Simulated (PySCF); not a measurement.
Compound: TiCl(NMe2)3, C6H18ClN3Ti (singlet state).
Structure used (PBE0-D3(BJ)/def2-SVP), in Å, numbered top down from 1:
```
atom  x, y, z in Å
Ti1   -0.0640    0.0671    0.7401
Cl2   -0.2557    0.2830    2.9914
N3     1.7142    0.0921    0.1776
C4     2.4011    0.9083   -0.7816
C5     2.5536   -0.8308    0.8996
H6     3.1886    1.5272   -0.3077
H7     1.6924    1.5796   -1.2863
H8     2.8965    0.2925   -1.5580
H9     1.9609   -1.4044    1.6336
H10    3.0436   -1.5586    0.2230
H11    3.3483   -0.3103    1.4689
N12   -0.9317    1.4509   -0.1606
C13   -1.9154    1.4445   -1.2042
C14   -0.5825    2.7570    0.3390
H15   -2.8730    1.8931   -0.8728
H16   -2.1129    0.4145   -1.5336
H17   -1.5751    2.0227   -2.0859
H18    0.1613    2.6774    1.1512
H19   -0.1458    3.3992   -0.4515
H20   -1.4587    3.2874    0.7600
N21   -0.8083   -1.5359    0.1425
C22   -2.1486   -1.7465    0.6303
C23   -0.2703   -2.6136   -0.6358
H24   -2.8726   -1.8769   -0.1980
H25   -2.4824   -0.8833    1.2324
H26   -2.2164   -2.6381    1.2840
H27    0.7477   -2.3695   -0.9717
H28   -0.2283   -3.5592   -0.0595
H29   -0.8859   -2.8117   -1.5356
```

The closed-shell ground state was solved at several levels (PySCF, density fitting, gas phase, non-relativistic).

| level | basis functions | total energy (Eh) | HOMO (eV) | LUMO (eV) | gap (eV) | dipole (D) |
| --- | --- | --- | --- | --- | --- | --- |
| wB97X-D/def2-SVPD | 385 | -1712.8874 | -8.36 | 0.89 | 9.25 | 3.59 |
| PBE0/pcSseg-1 (pcSseg-2 on Ti) | 340 | -1712.6535 | -6.46 | -0.78 | 5.68 | 3.59 |
| PBE/pcSseg-1 (pcSseg-2 on Ti) | 340 | -1712.5751 | -5.20 | -1.69 | 3.51 | 3.55 |

(1) Estimate the row for B3LYP/pcSseg-1 (pcSseg-2 on Ti), a basis of 340 functions; the other rows only guide the guess.

(2) Over all these levels, which gives the widest orbital gap and which the narrowest?

(3) In the pcSseg-1 (pcSseg-2 on Ti) basis, how does the gap go with the fixed share of exact exchange?

(4) How far do the dipole and the HOMO energy spread over the levels?

Results:

(1) Total energy -1713.5459 Eh, HOMO -6.25 eV, LUMO -1.02 eV, gap 5.23 eV, dipole 3.55 D.

(2) wB97X-D/def2-SVPD (range-separated hybrid) has the widest, 9.25 eV, and PBE/pcSseg-1 (pcSseg-2 on Ti) (GGA) the narrowest, 3.51 eV. Functional and basis both differ between the two, so the spread mixes both effects.

(3) PBE (0 %) 3.51 eV; B3LYP (20 %) 5.23 eV; PBE0 (25 %) 5.68 eV. Each rise in the share widens the gap here.

(4) The dipole runs from 3.55 to 3.59 D (mean 3.57 D) and the HOMO from -8.36 to -5.20 eV.

Note: wB97X-D ran without an empirical dispersion term, which enters the total energy and its gradient alone.

Wall times with 29 atoms in the input: B3LYP/pcSseg-1 Ti:pcSseg-2 NMR shielding, 3.6 min; PBE/pcSseg-1 Ti:pcSseg-2 NMR shielding, 4.3 min; PBE0/pcSseg-1 Ti:pcSseg-2 NMR shielding, 5 min; TDDFT wB97X-D/def2-SVPD, 8.5 min. They ran on 2 threads of Intel Xeon at 2.5 GHz. This isn't a like-for-like benchmark. The hosts were shared, so the times are rough.
